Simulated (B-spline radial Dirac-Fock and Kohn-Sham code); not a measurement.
**Fm³⁴⁺: scattering cross sections and density moments**

System: the Fm³⁴⁺ ion, configuration [Kr] 4d10 4f14 5s2 5p4.

Model: relativistic Hartree-Fock (Dirac-Fock) wave functions, averaged over the configuration. Program: a radial B-spline solver.

| Item | Value |
| --- | --- |
| Sum of ⟨r⟩ | 15.66 bohr |
| Sum of ⟨r²⟩ | 5.778 bohr² |
| Sum of ⟨1/r⟩ | 880.50 per bohr |
| Langevin diamagnetic susceptibility | -4.58 × 10⁻⁶ cm³/mol |
| Lamb shielding (α²/3)Σ⟨1/r⟩ | 15630 ppm |

Coherent scattering is the Thomson cross section weighted by f₀², without anomalous dispersion; incoherent scattering is Klein-Nishina weighted by S. The Lamb formula is the non-relativistic shielding expression. Electron correlation is left out. A dash stands where the photon energy is too low for the impulse approximation behind that column.

```csv
hν (keV),coherent (b),incoherent (b),incoherent per electron (b)
1,2886,–,–
2,2850,–,–
8.0478,2281,3.660,0.0555
10,2049,4.982,0.0755
17.4793,1313,9.556,0.145
30,696.6,14.96,0.227
50,348.1,20.14,0.305
500,6.851,18.18,0.275
```

Incoherent scattering overtakes coherent scattering between 50 and 500 keV.

Values without a named source are computed, but for edge energies of neutral atoms, which are taken from tables.
